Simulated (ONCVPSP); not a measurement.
**Scattering properties, ONCV potential for iodine (I)**

```json
{
 "Element": "I (Z = 53)",
 "Generator": "ONCVPSP 4.0.1",
 "Type": "optimised norm-conserving Vanderbilt (ONCV)",
 "Functional": "PBE",
 "Relativity": "scalar-relativistic",
 "Frozen core": "[Kr] 4d10",
 "Valence charge": "7",
 "Reference configuration": "5s2 5p5",
 "Partial waves": "5s: rc 1.55 bohr, ncon 3, nbas 7, qcut 3.5 1/bohr, 1 projector; 5p: rc 1.85 bohr, ncon 3, nbas 7, qcut 3.9 1/bohr, 2 projectors, debl 1.7 Ha",
 "Local potential": "polynomial inside 1.30 bohr (lpopt 1, dvloc0 3 Ha)",
 "Core correction": "polynomial model core, fcfact 0.4"
}
```

The phase is arctan(r·R′/R) of the radial function R(r), unwrapped; energies in Ha, scanned from -2 to 5 Ha. A pole is an energy at which the radial function vanishes at the test radius. The pseudo phase is shifted by a multiple of π to meet the all-electron one at the reference energy, and phase errors are pseudo minus all-electron; the curves can meet again beyond the range given. Levels narrower than the energy grid can be missing from the lists of poles.

Task: For each channel, where are the poles, and over which energies does the pseudopotential scatter like the atom?

Result:

```
channel  radius (bohr)  reference energy (Ha)  poles, all-electron  poles, pseudo  unbroken range about the reference energy with phases within 0.05 rad  phase error 1 Ha above the reference energy (rad)
      s           1.57                  -0.64                 3.92    -0.84, 3.64                                                            -0.8 to 4.9                                             +0.018
      p           1.88                  -0.26                 2.52     2.49, 4.74                                                              below 3.6                                             -0.000
```

Note: ghosts flagged at negative energy: s at -22.6 eV; GHOST(+) flagged for p at 115.1 eV. A true bound ghost makes a file unfit for plane-wave use.

Phases in the s channel:

```json
{"E (Ha)": "-1.98", "all-electron": "0.777", "pseudo": "3.841"}
{"E (Ha)": "-1.62", "all-electron": "0.552", "pseudo": "3.608"}
{"E (Ha)": "-1.26", "all-electron": "0.217", "pseudo": "3.276"}
{"E (Ha)": "-0.90", "all-electron": "-0.209", "pseudo": "2.846"}
{"E (Ha)": "-0.54", "all-electron": "-0.604", "pseudo": "-0.602"}
{"E (Ha)": "-0.18", "all-electron": "-0.887", "pseudo": "-0.872"}
{"E (Ha)": "0.18", "all-electron": "-1.072", "pseudo": "-1.054"}
{"E (Ha)": "0.54", "all-electron": "-1.196", "pseudo": "-1.179"}
{"E (Ha)": "0.90", "all-electron": "-1.284", "pseudo": "-1.269"}
{"E (Ha)": "1.26", "all-electron": "-1.348", "pseudo": "-1.336"}
{"E (Ha)": "1.62", "all-electron": "-1.397", "pseudo": "-1.389"}
{"E (Ha)": "1.98", "all-electron": "-1.437", "pseudo": "-1.432"}
{"E (Ha)": "2.34", "all-electron": "-1.469", "pseudo": "-1.468"}
{"E (Ha)": "2.70", "all-electron": "-1.497", "pseudo": "-1.499"}
{"E (Ha)": "3.06", "all-electron": "-1.521", "pseudo": "-1.528"}
{"E (Ha)": "3.42", "all-electron": "-1.543", "pseudo": "-1.554"}
{"E (Ha)": "3.78", "all-electron": "-1.563", "pseudo": "-1.581"}
{"E (Ha)": "4.14", "all-electron": "-1.582", "pseudo": "-1.607"}
{"E (Ha)": "4.50", "all-electron": "-1.600", "pseudo": "-1.636"}
{"E (Ha)": "4.86", "all-electron": "-1.618", "pseudo": "-1.668"}
```

Timing: the ONCVPSP run behind this needed 1.9 s on one thread (processor not recorded). The command was `oncvpsp.x < I.dat > I.out`.
